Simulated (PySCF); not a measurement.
## Telling isomers of C2H10N2OSi2 apart by NMR

- geometry: GFN2-xTB
- shieldings: GIAO PBE0/pcSseg-1
- program: PySCF
- single conformer, relativity neglected, isolated molecule, equivalent nuclei averaged

Shifts are taken against calculated references (same method and geometry level): ¹H, ¹³C against TMS. Where no couplings were computed, multiplicities follow the n + 1 count of equivalent neighbours, and m marks all less simple cases (inequivalent or close neighbours, rings, F or P nearby). Acid and N–H amide carbonyl carbons lie up to 10 ppm further downfield in solution (hydrogen bonding). Shifts are as computed. Against solution values, carbons near 30 ppm lie about +3 ppm off and those near 130 ppm about +5 ppm. Of 1211 compounds with measured shifts, 218 miss one by over three times the rms of a fit or turn the order of signals round; such compounds aren't used in these exercises. OH and NH positions are gas-phase values without hydrogen bonding to other molecules.

(1) Tabulate the signals of `C[SiH2]NC(=O)[SiH2]N`, `N[Si@@H]1COC[SiH2]N1` and their relative energies.

(2) What is the quickest way to tell C[SiH2]NC(=O)[SiH2]N from N[Si@@H]1COC[SiH2]N1?

Results:

(1) 
```json
{"SMILES": "C[SiH2]NC(=O)[SiH2]N", "carbon types": "1×C 1×CH3", "δC": "192.6, -3.5", "δH": "5.19 (br s, 1H), 5.02 (s, 2H), 4.73 (q, 2H), 0.44 (br s, 2H), 0.41 (t, 3H)", "E rel. (kcal/mol)": "0.0"}
{"SMILES": "N[Si@@H]1COC[SiH2]N1", "carbon types": "2×CH2", "δC": "66.4, 63.3", "δH": "5.53 (m, 1H), 5.14 (m, 1H), 4.78 (m, 1H), 3.92 (m, 1H), 3.87 (m, 1H), 3.53 (m, 1H), 3.27 (m, 1H), 0.23 (br s, 2H), -0.34 (br s, 1H)", "E rel. (kcal/mol)": "6.9"}
```

Energies are electronic energies at PBE0/pcSseg-1 on these geometries, without zero-point or thermal terms, each for the one conformer computed, which needn't be the lowest.

(2) Both give the same number of carbon signals, but DEPT or the intensities differ. The first has a carbonyl carbon (C) at 192.6 ppm, the second an sp3 CH2 bonded to O and Si at 66.4 ppm. In the proton spectra the most deshielded non-exchanging signals are 5.02 (s, 2H) and 5.53 (m, 1H).

Of two timed runs behind this (PBE0/pcSseg-1 NMR shielding; inputs of 17 atoms), the shorter needed 48 s of wall time and the longer 59 s, on one thread of Arm Neoverse N1. The hosts were shared with other jobs, which can slow a run.
